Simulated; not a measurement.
Geometry (Å), basis aug-cc-pV(D+d)Z:
```xyz
4

Al    -0.09986    -0.13040     0.16035
H      1.29903     0.23451     0.81841
H     -0.16868     1.06853    -1.28131
H      0.16787     0.39221    -1.62171
```

Output of a run of the program:

```
WARN dft: RAYON_NUM_THREADS=1 ignored (pool sized by the plan → 1); use --threads N
Functional definition: HF
integrals: 0.05 GiB planned
593 factors; integrals over basis functions are off by at most 6.1e-4 eV
mean field: 0.11 GiB planned
mean field evaluation 1: about -6626.0018 eV, gradient 7.5e0 eV
mean field evaluation 2: about -6626.0021 eV, gradient 7.5e0 eV
mean field evaluation 4: about -6627.1052 eV, gradient 1.1e0 eV
mean field evaluation 8: about -6627.1581 eV, gradient 8.4e-3 eV
mean field evaluation 16: about -6627.1551 eV, gradient 2.6e-1 eV
mean field evaluation 32: about -6624.4321 eV, gradient 8.6e-4 eV
mean field -6627.15805594 eV, -243.5435665068 hartree, gradient 5.0e-6 eV, S^2 2.004183; 1 other end points of the search recorded, 0 dependent functions left out
determinant -6627.15805594 eV, -243.5435665068 hartree, with singles and doubles -6629.75295540 eV, -243.6389273031 hartree
determinant -6624.43214629 eV, -243.4433911746 hartree, with singles and doubles -6627.00912443 eV, -243.5380933746 hartree
5 core orbitals not correlated
reference -6627.15805594 eV, -243.5435665068 hartree; 4, 2 occupied and 50, 52 virtual orbitals, 593 factors
densities: 0.22 GiB planned
second order -1.95631737 eV of doubles, -0.00000000 eV of singles
coupled cluster: 0.17 GiB planned
cycle   1  -2.57074007 eV  change   -1.4e-1 eV  update   1.9e-2
cycle   2  -2.57701655 eV  change   -6.3e-3 eV  update   6.8e-3
cycle   3  -2.58145805 eV  change   -4.4e-3 eV  update   2.5e-3
cycle   4  -2.58263234 eV  change   -1.2e-3 eV  update   1.0e-3
cycle   5  -2.58282163 eV  change   -1.9e-4 eV  update   4.4e-4
cycle   6  -2.58290971 eV  change   -8.8e-5 eV  update   1.8e-4
cycle   7  -2.58294997 eV  change   -4.0e-5 eV  update   6.5e-5
cycle   8  -2.58294908 eV  change    8.9e-7 eV  update   2.1e-5
cycle   9  -2.58294625 eV  change    2.8e-6 eV  update   8.0e-6
cycle  10  -2.58294642 eV  change   -1.8e-7 eV  update   3.2e-6
cycle  11  -2.58294713 eV  change   -7.0e-7 eV  update   1.3e-6
perturbative correction -0.05157355 eV, -0.0018952931 hartree
the calculation of the forces begins
Total energy: -6629.79257662 eV, -243.6403833560 hartree
Atom 0 at    -0.099863    -0.130403     0.160355 Å, force    -0.043218    -0.033662     0.024150 eV/Å
Atom 1 at     1.299028     0.234506     0.818413 Å, force     0.026426     0.015969    -0.005600 eV/Å
Atom 2 at    -0.168684     1.068531    -1.281308 Å, force    -0.003868     0.033492     0.003129 eV/Å
Atom 3 at     0.167872     0.392206    -1.621714 Å, force     0.020660    -0.015798    -0.021679 eV/Å
Dipole moment:    -0.107888     0.029801    -0.165876 e Å
```

Write an input that produces this run.

One answer among several that fit: 
```yaml
crystal:
  periodic: [false, false, false]
  atoms:
    - {symbol: Al, position_ang: [-0.09986280, -0.13040329, 0.16035459]}
    - {symbol: H, position_ang: [1.29902809, 0.23450594, 0.81841256]}
    - {symbol: H, position_ang: [-0.16868356, 1.06853116, -1.28130801]}
    - {symbol: H, position_ang: [0.16787192, 0.39220571, -1.62171419]}
basis:
  gaussian:
    orbitals: aug-cc-pV_D+d_Z.json
magnetization: {spin_polarized: true, initial_magnetization: 2}
correlation: {method: ccsd_t, electrons: outside_noble_gas}
output: {forces: true}
``` A basis named .json is the Basis Set Exchange file of that set.

Keys are those of the program.
